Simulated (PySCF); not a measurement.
Static response to an electric field

1,1,1-trifluoro-2-propanol, C3H5F3O.
Numbering: `[CH3:1][C@H:2]([OH:3])[C:4]([F:5])([F:6])[F:7]` (hydrogens: H8, H9, H10 on C1; H11 on C2; H12 on O3)

Structure used (GFN2-xTB), in Å, numbered top down from 1:
```
atom  x, y, z in Å
C1     1.1211   -0.8595    0.0100
C2     0.1514    0.2349   -0.4164
O3     0.7154    1.4821   -0.1300
C4    -1.1828    0.0714    0.3293
F5    -1.8036   -1.0683   -0.0048
F6    -2.0280    1.0750    0.0206
F7    -1.0549    0.0753    1.6577
H8     0.6971   -1.8385   -0.1939
H9     2.0501   -0.7423   -0.5390
H10    1.3301   -0.7636    1.0721
H11   -0.0913    0.1413   -1.4888
H12    0.0964    2.1916   -0.3429
```

Level: PBE0/def2-SVPD (PySCF), static field, nuclei fixed, core orbitals frozen in the response. The polarisability tensor in these axes (au):

```
x   46.70 -1.36 -0.14
y   -1.36 47.05 -0.30
z   -0.14 -0.30 41.95
```

**Question.** Give the principal values, the mean and the anisotropy Δα = √{½[(α1 − α2)² + (α2 − α3)² + (α1 − α3)²]}.

**Answer.** Principal values 41.92, 45.53 and 48.26 au; mean 45.24 au = 6.70 Å³ = 7.46 × 10⁻⁴⁰ C²·m²/J; Δα = 5.50 au (12 % of the mean).

**Question.** What is the dipole moment, and where does it point?

**Answer.** (0.75, -0.08, -1.47) D, 1.65 D in size, pointing from the negative to the positive side. Measured along this direction, the outermost atoms are F7 at the negative end and H9 at the positive end.

**Question.** Refractivity n − 1 of an ideal gas of it at 298.15 K and 1 atm, from the electronic α?

**Answer.** N = p/kT = 2.4615 × 10¹⁹ cm⁻³, so n − 1 = 2π × N × 6.70 × 10⁻²⁴ cm³ = 1037 × 10⁻⁶ at long wavelengths, for an ideal gas.

**Question.** Molar refractivity from α?

**Answer.** Lorentz–Lorenz: R = (4π/3)N_A α = 2.5225 cm³/(mol·Å³) × 6.70 Å³ = 16.9 cm³/mol, in the limit of long wavelengths.

**Question.** Give the eigenvalues of the traceless quadrupole moment Θ = ½Σq(3rr − r²1), origin at the centre of nuclear charge.

**Answer.** -6.45, 0.86, 5.59 D·Å. The values depend on the origin, since the dipole doesn't vanish. The electronic extent ⟨r²⟩ about the same centre is 670 bohr², a root-mean-square distance of 1.80 Å for the 58 electrons.

**Question.** In a dilute gas of rigid molecules at 400 K, how does the orientational term μ²/3kT compare with the electronic polarisability?

**Answer.** In Gaussian units μ²/3kT = 16.45 Å³ against 6.70 Å³, a ratio of 2.45; the Debye molar polarisation (4π/3)N_A(α + μ²/3kT) is 58.4 cm³/mol, leaving out the vibrational part.

**Question.** Directions of the eigenvectors, and the extent of the frame along each?

**Answer.** Largest value along (-0.66, 0.75, -0.02), where the nuclei span 4.04 Å; middle along (0.75, 0.65, -0.09), 3.59 Å; least along (0.05, 0.07, 1.00), 3.08 Å. The response follows the extents in order.

The structure is a single GFN2-xTB conformer in the gas phase; no vibrational or solvent corrections.

Run time: the TDDFT PBE0/def2-SVPD run behind this (12 atoms in its input) took 24 s of wall time on one thread of Arm Neoverse V1, with a peak memory of 0.76 GiB. The host was shared with other jobs, which can slow a run.
